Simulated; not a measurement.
All-electron atom: neutral thorium in [Rn] 6d2 7s2. All-electron calculation, scalar-relativistic Kohn-Sham, r2SCAN, spin-polarised, spherical densities, finite nucleus; open shells are filled with parallel spins first (spin-orbit coupling, left out, can overturn this in heavy ions); meta-GGA in the generalised Kohn-Sham scheme; Fermi nuclear charge, rms radius 5.7848 fm. Program: a radial shooting solver on a logarithmic mesh with Libxc functionals.

Local quantities along the radius. ELF = 1/(1 + alpha^2) is the electron localisation function; alpha = (tau - tau_W)/tau_unif compares the Pauli kinetic energy density with that of the uniform gas (summed over spins). tau is taken from the large components.

r (bohr)	ELF	alpha
0.001509	0.999	0.02611
0.002095	0.999	0.03254
0.002932	0.998	0.04397
0.00407	0.996	0.06495
0.005695	0.988	0.1100
0.007905	0.956	0.2141
0.01097	0.814	0.4787
0.01536	0.470	1.063
0.02132	0.340	1.393
0.02959	0.562	0.8834
0.04141	0.744	0.5873
0.05749	0.575	0.8590
0.0798	0.352	1.357
0.1117	0.641	0.7487
0.155	0.619	0.7851
0.2169	0.307	1.504
0.3011	0.686	0.6764
0.418	0.571	0.8662
0.585	0.351	1.361
0.812	0.661	0.7167
1.127	0.382	1.272
1.577	0.532	0.9382
2.19	0.546	0.9117
3.04	0.296	1.542
4.254	0.488	1.025
5.905	0.467	1.069
8.263	0.104	2.938
11.47	0.002	21.67

On this mesh the ELF has minima near r = 0.021, 0.080, 0.22, 0.58, 1.3, 3.0 bohr, which separate the shells, and maxima near 0.041 (0.74), 0.13 (0.71), 0.36 (0.71), 0.81 (0.66), 1.9 (0.63), 5.0 (0.53).

Run time: the calculation behind this needed 0.32 s of wall time on one thread of Arm Neoverse V2. The host was shared, so the time is rough.
